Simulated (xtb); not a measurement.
H4Al2F4N2, singlet, from a rough starting geometry (GFN-xTB shapes and energies of metal compounds can be far from the true ones); GFN2-xTB run with xtb 6.7.1.

Input for xtb:
```
$ xtb mol.xyz --gfn 2 --opt vtight --json

# file mol.xyz
12

Al     1.33213687     0.03354500    -0.01799635
Al    -1.32875583     0.07948721    -0.00168492
N      0.08625020     1.38162659    -0.03530574
H      0.07257609     2.05766473    -0.79547348
H      0.08956865     1.98333699     0.92207072
F      2.18056601     0.01334252     1.28903180
F      2.05636216    -0.11346655    -1.56296236
N     -0.06968442    -1.38782686     0.06909544
H     -0.07608766    -2.11876242    -0.71540060
H     -0.03594710    -1.92679861     0.92065604
F     -2.12637745    -0.02830214     1.39481861
F     -2.07825722     0.08404163    -1.48510955
```

The log (banner, timings and long lists left out):

```
   ID    Z sym.   atoms
    1   13 Al     1, 2
    2    7 N      3, 8
    3    1 H      4, 5, 9, 10
    4    9 F      6, 7, 11, 12

           -------------------------------------------------
          |                Calculation Setup                |
           -------------------------------------------------

           -------------------------------------------------
          |                 G F N 2 - x T B                 |
           -------------------------------------------------

          ...................................................
          :                      SETUP                      :
          :.................................................:
          :  # basis functions                  48          :
          :  # atomic orbitals                  46          :
          :  # shells                           22          :
          :  # electrons                        48          :
          :  max. iterations                   250          :
          :  Hamiltonian                  GFN2-xTB          :
          :  restarted?                      false          :
          :  GBSA solvation                  false          :
          :  PC potential                    false          :
          :  electronic temp.          300.0000000     K    :
          :  accuracy                    1.0000000          :
          :  -> integral cutoff          0.2500000E+02      :
          :  -> integral neglect         0.1000000E-07      :
          :  -> SCF convergence          0.1000000E-05 Eh   :
          :  -> wf. convergence          0.1000000E-03 e    :
          :  Broyden damping             0.4000000          :
          :  net charge                          0          :
          :  unpaired electrons                  0          :
          ...................................................

 iter      E             dE          RMSdq      gap      omega  full diag
   1    -29.4559260 -0.294559E+02  0.963E+00    7.35       0.0  T
   2    -29.5215493 -0.656233E-01  0.891E+00    7.76       1.0  T
   3    -29.5407012 -0.191519E-01  0.561E+00    7.49       1.0  T
   4    -29.5440165 -0.331535E-02  0.137E+00    7.09       1.0  T
   5    -29.5414919  0.252457E-02  0.131E+00    7.58       1.0  T
   6    -29.5465917 -0.509978E-02  0.381E-01    7.38       1.0  T
   7    -29.5470919 -0.500237E-03  0.891E-02    7.31       1.0  T
   8    -29.5470962 -0.423865E-05  0.564E-02    7.31       1.0  T
[...]
 * total energy  :   -29.4187768 Eh     change       -0.2035424E-04 Eh
 * total energy  :   -29.4187901 Eh     change       -0.1334631E-04 Eh
 * total energy  :   -29.4188000 Eh     change       -0.9894497E-05 Eh
 * total energy  :   -29.4188057 Eh     change       -0.5703422E-05 Eh
 * total energy  :   -29.4188119 Eh     change       -0.6174761E-05 Eh
 * total energy  :   -29.4188158 Eh     change       -0.3850489E-05 Eh
 * total energy  :   -29.4188184 Eh     change       -0.2605686E-05 Eh
 * total energy  :   -29.4188200 Eh     change       -0.1625141E-05 Eh
 * total energy  :   -29.4188207 Eh     change       -0.7434756E-06 Eh
 * total energy  :   -29.4188211 Eh     change       -0.3215085E-06 Eh
 * total energy  :   -29.4188212 Eh     change       -0.1655249E-06 Eh
 * total energy  :   -29.4188213 Eh     change       -0.8721696E-07 Eh
   *** GEOMETRY OPTIMIZATION CONVERGED AFTER 19 ITERATIONS ***
         :: total energy             -29.418821308177 Eh    ::
[...]
    10   1 H        0.860     0.220     1.008     1.573
    11   9 F        0.672    -0.298    12.321     4.144
    12   9 F        0.672    -0.298    12.319     4.143

 Mol. C6AA /au·bohr⁶  :       2161.533440
 Mol. C8AA /au·bohr⁸  :      90469.582039
 Mol. α(0) /au        :         77.568690

Wiberg/Mayer (AO) data.
largest (>0.10) Wiberg bond orders for each atom

 ---------------------------------------------------------------------------
     #   Z sym  total        # sym  WBO       # sym  WBO       # sym  WBO
 ---------------------------------------------------------------------------
     1  13 Al   3.942 --     7 F    1.150     6 F    1.150     8 N    0.724
                             3 N    0.724
     2  13 Al   3.942 --    12 F    1.150    11 F    1.150     3 N    0.724
                             8 N    0.724
     3   7 N    3.420 --     5 H    0.897     4 H    0.896     2 Al   0.724
                             1 Al   0.724
     4   1 H    0.951 --     3 N    0.896
     5   1 H    0.951 --     3 N    0.897
     6   9 F    1.236 --     1 Al   1.150
     7   9 F    1.236 --     1 Al   1.150
     8   7 N    3.420 --    10 H    0.897     9 H    0.897     1 Al   0.724
                             2 Al   0.724
     9   1 H    0.951 --     8 N    0.897
    10   1 H    0.951 --     8 N    0.897
    11   9 F    1.236 --     2 Al   1.150
    12   9 F    1.236 --     2 Al   1.150
 ---------------------------------------------------------------------------

Topologies differ in total number of bonds
Writing topology from bond orders to xtbtopo.mol

molecular dipole:
                 x           y           z       tot (Debye)
 q only:       -0.000       0.000       0.005
   full:       -0.000       0.000       0.005       0.014
molecular quadrupole (traceless):
                xx          xy          yy          xz          yz          zz
 q only:      -13.058       0.858      17.751       0.135      -0.323      -4.692
  q+dip:      -17.362       1.087      21.626       0.215      -0.374      -4.265
   full:      -14.653       1.046      22.933       0.098      -0.445      -8.280

optimized geometry written to: xtbopt.xyz

           -------------------------------------------------
          | TOTAL ENERGY              -29.418821308177 Eh   |
          | GRADIENT NORM               0.000040233058 Eh/α |
          | HOMO-LUMO GAP               7.644018030236 eV   |
           -------------------------------------------------

normal termination of xtb
```
